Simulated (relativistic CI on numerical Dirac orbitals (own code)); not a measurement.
**Og XLIX: q coefficients and field-shift factors**

Method of calculation: Dirac-Coulomb-Breit CI, KLI orbitals optimised for each configuration, derivatives by finite differences, unscaled Slater integrals, QED left out (own radial code, finite nucleus).

CI space (outside the closed core [Kr] 4d10 4f14 5s2): 5p6.5d2, 5p6.5d.5f, 5p5.5d3, 5p6.5f2, 5p6.5d.6s, 5p6.5f.6s, 5p6.5d.6p. Double excitations out of closed p, d and f shells are left out; levels of such configurations are missing from the list, as are those of other unlisted configurations, and high levels can miss mixing partners.

With x = (α/α₀)² − 1 an excitation energy changes as ω = ω₀ + qx; K = 2q/ω₀ is the relative enhancement. Terms are leading LS components, so labels can repeat. The field-shift factor is F = δν/δ⟨r²⟩ for the transition from the lowest level.

Lowest level 5p6.5d2 3F_2.

| Level | ω₀ (cm⁻¹) | q (cm⁻¹) | K | F (GHz/fm²) |
| --- | --- | --- | --- | --- |
| 5p6.5d2 3P_0 | 66372 | 4558 | 0.137 | 9.84 |
| 5p6.5d2 3F_3 | 446489 | 466100 | 2.09 | 289 |
| 5p6.5d2 3P_2 | 475422 | 465600 | 1.96 | 296 |
| 5p6.5d2 3P_1 | 486385 | 467100 | 1.92 | 295 |
| 5p6.5d2 1G_4 | 490465 | 466900 | 1.9 | 296 |
| 5p6.5d2 3F_4 | 917194 | 931800 | 2.03 | 583 |
| 5p6.5d2 1D_2 | 939665 | 932600 | 1.98 | 593 |
| 5p6.5d2 1S_0 | 1004277 | 930700 | 1.85 | 596 |
| 5p5.5d3 3D°_2 | 1507950 | 125200 | 0.166 | 527 |
| 5p5.5d3 5D°_1 | 1529584 | 134700 | 0.176 | 535 |
| 5p5.5d3 3P°_0 | 1533031 | 123700 | 0.161 | 530 |
| 5p5.5d3 3F°_3 | 1547285 | 123800 | 0.16 | 530 |
| 5p5.5d3 5F°_3 | 1918477 | 587200 | 0.612 | 813 |
| 5p5.5d3 5S°_2 | 1938054 | 588100 | 0.607 | 814 |
| 5p5.5d3 5G°_4 | 1941716 | 587900 | 0.606 | 817 |
| 5p5.5d3 5D°_2 | 1958872 | 594500 | 0.607 | 819 |
| 5p5.5d3 5D°_1 | 1960251 | 588700 | 0.601 | 809 |
| 5p5.5d3 5D°_0 | 1969792 | 589600 | 0.599 | 813 |
| 5p5.5d3 3G°_5 | 1972338 | 588100 | 0.596 | 822 |
| 5p5.5d3 3F°_4 | 1973360 | 586700 | 0.595 | 819 |
| 5p5.5d3 3G°_3 | 1973406 | 590000 | 0.598 | 819 |
| 5p5.5d3 3H°_6 | 1977262 | 583600 | 0.59 | 821 |
| 5p5.5d3 3G°_4 | 2000293 | 587200 | 0.587 | 823 |

At this charge energies of transitions that change n are usually good to better than 1 %, and those within a shell (Δn = 0) to a few per cent.
